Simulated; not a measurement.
Species: the californium ion Cf82+. Configuration: [Ne] 3s2 3p4 (the NIST ground configuration). All-electron calculation, Dirac Kohn-Sham, PBE, spin-unpolarised, spherical densities, finite nucleus; open shells fill j = l - 1/2 first; Fermi nuclear charge, rms radius 5.84 fm (estimated from 0.836 A^(1/3) + 0.57 fm). Program: a radial shooting solver on a logarithmic mesh with Libxc functionals.

Normalised radial functions P(r) = r R(r) (large component), r in bohr:

r           2s1/2
0.001208   1.5492
0.001351   1.6465
0.001499   1.7387
0.001663   1.8319
0.00186    1.9325
0.002064   2.0248
0.002309   2.1214
0.002562   2.2067
0.002842   2.2859
0.003179   2.3617
0.003528   2.4203
0.003946   2.4673
0.004378   2.4922
0.004858   2.4951
0.005434   2.4689
0.006029   2.4125
0.006744   2.3119
0.007483   2.1763
0.008303   1.9957
0.009287   1.7462
0.01031    1.4601
0.01153    1.0911
0.01279    0.6918
0.01419    0.2403
0.01587   -0.2986
0.01761   -0.8391
0.01954   -1.4059
0.02186   -2.0274
0.02426   -2.5940
0.02713   -3.1661
0.0301    -3.6355
0.0334    -4.0196
0.03736   -4.3114
0.04146   -4.4492
0.04637   -4.4408
0.05145   -4.2854
0.05709   -3.9975
0.06386   -3.5632
0.07085   -3.0770
0.07925   -2.5081
0.08794   -1.9794
0.09758   -1.4869
0.1091    -1.0284
0.1211    -0.6864
0.1355    -0.4124
0.1503    -0.2382
0.1668    -0.1269
0.1865    -0.0583
0.207     -0.0255
0.2315    -0.0093
0.2569    -0.0032
0.285     -0.0010
0.3188    -0.0002
0.3538    0.0000
0.3957    0.0000
0.4391    0.0000

2s1/2: eigenvalue -33472 eV, 1 radial node at r = 0.0149 bohr, <r> = 0.0507 bohr, 90 % of the charge inside 0.0806 bohr.

The calculation behind this took 0.05 s on one thread (processor not recorded).
